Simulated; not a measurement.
Reactions of `C/C=C/Cl`.

Gas-phase electronic energies from the program, PBE0-D4/def2-TZVP geometries. CBS: MP2 limit from def2 TZ/QZ plus the TZ coupled-cluster correction, frozen cores. This one scheme is used for every species, atoms too. Double bonds are as drawn, so ΔE can hold a change between cis and trans. Open shells (•) are unrestricted, without spin–orbit coupling. Spin–orbit coupling would lower the free atoms: a little for C, Cl. Bonds to Br are less sure, by a few kJ/mol each and by 10 to 20 or more in all where they break to atoms, as the def2 sets lack core-valence functions. Scalar relativity is left out up to krypton. Each species was taken in one conformer, which may not be the lowest.

Q: Order these by ΔE at CCSD(T)/CBS, lowest first. (An estimate is asked.)
A. `C/C=C/Cl` + HCl → `Cl/C=C/Cl` + CH₄
B. `C/C=C/Cl` → `C=CCl` + `[CH2]` (triplet)
C. `C/C=C/Cl` + `COC=O` → `C/C=C/C(=O)OC` + HCl
D. `C/C=C/Cl` → 3 C• + Cl• + 5 H•
E. `C/C=C/Cl` → `C=CCCl`
F. `C/C=C/Cl` + HBr → `C/C=C/Br` + HCl

A: C (-14.2 kcal/mol), F (-1.5 kcal/mol), E (+1.4 kcal/mol), A (+6.9 kcal/mol), B (+106.6 kcal/mol), D (+839.3 kcal/mol).

Largest T1 diagnostic: 0.015, for `COC=O`.

Wall times of runs on species here: PBE0-D4/def2-TZVP vibrational analysis (10 runs), 1.5 s to 4.3 min each. They ran on 2 to 4 threads of various AMD EPYC, Arm Neoverse and Intel Xeon processors (where recorded), plus one NVIDIA H100 GPU for one of the runs. Some shared hosts and GPUs; development build.
